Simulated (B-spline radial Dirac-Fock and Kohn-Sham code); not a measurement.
## Core and valence levels of At⁷⁶⁺

System: At⁷⁶⁺, [He] 2s2 2p5; nuclear rms radius 5.5391 fm (A = 210).

These are calculated numbers from a B-spline atomic structure program; the model is ΔSCF Dirac-Fock with Breit, self-energy and vacuum polarisation, finite nucleus, configuration average. Correlation and solid-state effects are left out. Energies are counted from the vacuum level.

All terms are in eV, carry their sign (relaxation lowers the binding energy) and add up to the binding energy; ⟨r⟩ is the mean radius of the orbital in the initial state.

| subshell | −ε (Koopmans) | relaxation | Gaunt | retardation | QED | binding energy | ⟨r⟩ (bohr) |
| --- | --- | --- | --- | --- | --- | --- | --- |
| K (1s) | 104357.2 | -22.84 | -364.63 | 27.55 | -195.18 | 103802.1 | 0.015 |
| L1 (2s) | 24918.2 | -2.51 | -41.97 | 2.67 | -32.40 | 24844.0 | 0.062 |
| L2,3 (2p) | 22569.2 | -3.12 | -54.19 | 9.73 | -3.80 | 22517.8 | 0.060 |

For the deepest level, K (1s), the Breit terms make up -0.325 % of the binding energy, QED -0.188 % and orbital relaxation -0.022 %.

Going to the tabulated ground configuration of the next ion removes an electron from L2,3 (2p), computed at 22517.8 eV. NIST lists 21600 ± 110 eV as the ionisation energy of this species (theoretical), -917.82 eV from the computed value. Where a p, d or f shell is open in either ion the computed value averages over both j values and all terms, while the table refers to the lowest levels; that difference holds spin-orbit splitting (largest in heavy or highly charged ions), term energies where several electrons share open shells, and correlation, and it can reach 10 % or more.
